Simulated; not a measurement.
Molecule: SbBr, net charge 0, triplet state. 
Coordinates optimised at B3LYP-D3(BJ)/def2-TZVP:
```
Sb
Br 1 2.5165
```
Charge 0, spin multiplicity 3.

Basis-set convergence of Hartree-Fock and CCSD(T) correlation energies (hartree) with the program. Conventions: valence correlation only, UHF/UKS for unpaired electrons, spin-orbit terms neglected. Frozen are the shells of the preceding noble gas and the d and f shells that filled before the atom's block. In def2 rows, elements after Kr have scalar-relativistic effective core potentials.

```tsv
basis	functions	E(HF)	E(corr, CCSD(T))
def2-SVP	58	-2811.40408	-0.20182
def2-TZVPP	98	-2811.72889	-0.27060
def2-QZVPP	171	-2811.78021	-0.29649
```

Extrapolate the correlation energy of the two largest sets (X = 3 and 4) as X^-3.

E(corr) = (64·(-0.29649) - 27·(-0.27060))/37 = -0.3154 Eh, an estimate of the basis-set limit. The largest set recovers 94.0 % of it.
